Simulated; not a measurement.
Correlation energies from several functionals, in hartree. Species: Ag [Kr] 4d10 5s1; Cn [Rn] 5f14 6d10 7s2; Rn [Rn]. Calculated with a radial shooting solver on a logarithmic mesh with Libxc functionals: non-relativistic Kohn-Sham, r2SCAN, spin-polarised, spherical densities, point nucleus; meta-GGA in the generalised Kohn-Sham scheme. Every spin shell is full or empty, so the densities are truly spherical. Functionals are evaluated on that one density, not self-consistently.

functional,Ag,Cn,Rn
PW92,-4.4423,-12.205,-8.9915
VWN5,-4.4620,-12.251,-9.0270
PBE,-2.4750,-7.4228,-5.3257
OP (B88),-2.2949,-6.1741,-4.5785
TPSS,-2.4759,-7.4180,-5.3234
revTPSS,-2.5068,-7.4700,-5.3689
SCAN,-2.4746,-7.4713,-5.3419
r2SCAN,-2.4881,-7.4711,-5.3618

Cost: 3 timed runs behind this took 0.36 to 0.53 s of wall time each, on one thread (processor not recorded).
